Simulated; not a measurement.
Reactions of `[OH][GeH2][NH][SiH](O)Cl`.

Computed with an electronic-structure code on PBE0-D4/def2-TZVP structures; ΔE is electronic, products minus reactants. CCSD(T)/CBS is the MP2 limit (def2-TZVPP, def2-QZVPP) plus CCSD(T) − MP2 in def2-TZVPP, frozen cores. This one scheme is used for every species. DFT in def2-TZVPP. def2 core potentials past Kr. For Ge, I outer-core shells are correlated without core-valence functions, which leaves a few kJ/mol of doubt a bond. Scalar relativity is left out up to krypton. Each species was taken in one conformer, which may not be the lowest.

```csv
reaction,B2PLYP (kJ/mol),CCSD/CBS(def2) (kJ/mol),HF/CBS(def2) (kJ/mol)
`[OH][GeH2][NH][SiH](O)Cl` + `N[SiH](O)O` → `[OH][GeH2][NH][SiH](O)O` + `N[SiH](O)Cl`,-4,-3,-3
`[OH][GeH2][NH][SiH](O)Cl` + `F[SiH]([SiH3])Cl` → `O[Si@H](Cl)[Si@H](F)Cl` + `[OH][GeH2][NH][SiH3]`,44,46,38
`[OH][GeH2][NH][SiH](O)Cl` + `O[SiH2]N[SiH](O)O` → `[OH][GeH2][NH][SiH](O)O` + `O[SiH2]N[SiH](O)Cl`,7,6,6
`[OH][GeH2][NH][SiH](O)Cl` + `N[SiH](O)Cl` → `O[Si@@H](Cl)N[Si@@H](O)Cl` + `[NH2][GeH2][OH]`,19,18,13
`[OH][GeH2][NH][SiH](O)Cl` + `C=C[SiH](O)[SiH2]O` → `C=C[Si@H](O)[Si@@H](O)Cl` + `O[SiH2][NH][GeH2][OH]`,6,6,6
`[OH][GeH2][NH][SiH](O)Cl` + `O[Si]([SiH3])(Cl)Cl` → `O[SiH](Cl)[Si](O)(Cl)Cl` + `[OH][GeH2][NH][SiH3]`,44,45,40
`[OH][GeH2][NH][SiH](O)Cl` + HI → `[OH][GeH2][I]` + `N[SiH](O)Cl`,-58,-55,-67
`[OH][GeH2][NH][SiH](O)Cl` + silanol → `[OH][GeH3]` + `O[SiH2]N[SiH](O)Cl`,-35,-35,-40
`[OH][GeH2][NH][SiH](O)Cl` + `O[SiH2]N[SiH3]` → `[OH][GeH2][NH][SiH3]` + `O[SiH2]N[SiH](O)Cl`,11,11,7
`[OH][GeH2][NH][SiH](O)Cl` + H–F → `[OH][GeH2][F]` + `N[SiH](O)Cl`,-49,-36,-68
```

Task: Give the CCSD(T)/CBS values in the same order. (An estimate is asked.)

Result: The calculation gave: -3, 47, 6, 18, 6, 46, -53, -34, 11, -32 kJ/mol.

Largest T1 diagnostic: 0.012, for `C=C[SiH](O)[SiH2]O`.

Wall times of runs on species here (2 to 14 atoms): PBE0-D4/def2-TZVPP single point (23 runs), 0.15 to 12 s each on 2 to 4 threads, plus one NVIDIA H100 GPU for 9 of the runs; PBE0-D4/def2-TZVP vibrational analysis (11 runs), 1.2 s to 2.5 min each on 2 to 4 threads. They ran on various AMD EPYC, Arm Neoverse and Intel Xeon processors (where recorded). Some hosts and some GPUs were shared with other jobs. The program was a development build.
